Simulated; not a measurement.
Values are calculated unless marked as measured or tabulated.
All-electron atom: Nb I in [Kr] 4d4 5s1 (the NIST ground configuration).

Level of theory: Dirac Kohn-Sham, LDA (Slater exchange, Perdew-Wang correlation), spin-unpolarised, spherical densities, point nucleus; open shells fill j = l - 1/2 first (a radial shooting solver on a logarithmic mesh with Libxc functionals).

Energy parts (eV):
part                       energy
total                 -103840.211
kinetic                107458.916
electron-nucleus      -250892.313
Hartree                 42715.799
exchange-correlation    -3122.613

Orbitals (lengths in bohr, moments of r in powers of bohr; r(90%) holds 90 % of the orbital's charge):
| orbital | occ. | eigenvalue (eV) | <r^2> | <r^4> | r(90%) |
|---|---|---|---|---|---|
| 1s1/2 | 2 | -18772.98 | 0.001761 | 8.017e-06 | 0.0647 |
| 2s1/2 | 2 | -2625.861 | 0.02945 | 0.001497 | 0.244 |
| 2p1/2 | 2 | -2411.532 | 0.02227 | 0.0009974 | 0.220 |
| 2p3/2 | 4 | -2315.918 | 0.02364 | 0.001111 | 0.226 |
| 3s1/2 | 2 | -437.4185 | 0.2260 | 0.07947 | 0.657 |
| 3p1/2 | 2 | -356.6758 | 0.2249 | 0.08313 | 0.666 |
| 3p3/2 | 4 | -341.1695 | 0.2357 | 0.09108 | 0.681 |
| 3d3/2 | 4 | -198.0135 | 0.2245 | 0.09892 | 0.692 |
| 3d5/2 | 6 | -195.1241 | 0.2281 | 0.1019 | 0.698 |
| 4s1/2 | 2 | -58.3022 | 1.523 | 3.555 | 1.69 |
| 4p1/2 | 2 | -35.9322 | 1.889 | 5.785 | 1.91 |
| 4p3/2 | 4 | -33.7990 | 1.987 | 6.418 | 1.96 |
| 5s1/2 | 1 | -4.1686 | 15.65 | 403.9 | 5.54 |
| 4d3/2 | 4 | -3.2285 | 6.209 | 94.50 | 3.72 |
| 4d5/2 | 0 | -3.0741 | 6.425 | 101.8 | 3.78 |

The highest occupied level is 4d3/2 at -3.229 eV. For comparison, the ionisation energy in NIST's Atomic Spectra Database is 6.759 eV (measured). In exact Kohn-Sham theory the highest level is minus the ionisation energy, but local and semilocal functionals leave it too shallow, through self-interaction and a potential that decays too fast; potentials with the right tail come closer. Summed over all electrons, <r^2> = 59.58 bohr^2, which gives a Langevin (diamagnetic) susceptibility term of -47.2 x 10^-6 cm^3/mol.

Beside tabulated values, note that spin-unpolarised runs miss the spin-polarisation part of the exchange energy of open shells.

Time and hardware: the run behind this took 0.14 s of wall time on one thread (processor not recorded).
